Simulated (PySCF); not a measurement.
Finite-field polarisability of Si+ (silicon, charge +1)

[Ne] 3s2 3p1, 2P determinant. Computed with PySCF 2.14 in aug-cc-pVTZ-DK (6s5p3d2f, 50 functions), with the spin-free X2C one-electron Hamiltonian (Gaussian nucleus). Frozen: [Ne]. Energy changes in a uniform field (μhartree):

```json
{"axis": "x", "F (au)": "0.0032", "HF": "-97.392", "MP2": "-94.728", "CCSD": "-93.428", "CCSD(T)": "-93.352"}
{"axis": "x", "F (au)": "0.0064", "HF": "-389.636", "MP2": "-378.989", "CCSD": "-373.787", "CCSD(T)": "-373.480"}
{"axis": "y", "F (au)": "0.0031", "HF": "-98.453", "MP2": "-96.058", "CCSD": "-94.150", "CCSD(T)": "-94.108"}
{"axis": "y", "F (au)": "0.0062", "HF": "-394.101", "MP2": "-384.525", "CCSD": "-376.888", "CCSD(T)": "-376.718"}
```

By symmetry the remaining axis equals x.

Task: Derive α along x at CCSD(T) from the two fields.

Result: With ΔE = −αF²/2 − γF⁴/24, α = −(16 ΔE(F) − ΔE(2F))/(6F²) = 18.23 bohr³.

Task: And the mean polarisability at each level?

Result: The components xx, yy, zz at CCSD(T) are 18.23, 19.58, 18.23, the third axis being equal by symmetry to one of the two computed. Means: HF 19.51, MP2 19.00, CCSD 18.69, CCSD(T) 18.68 bohr³.
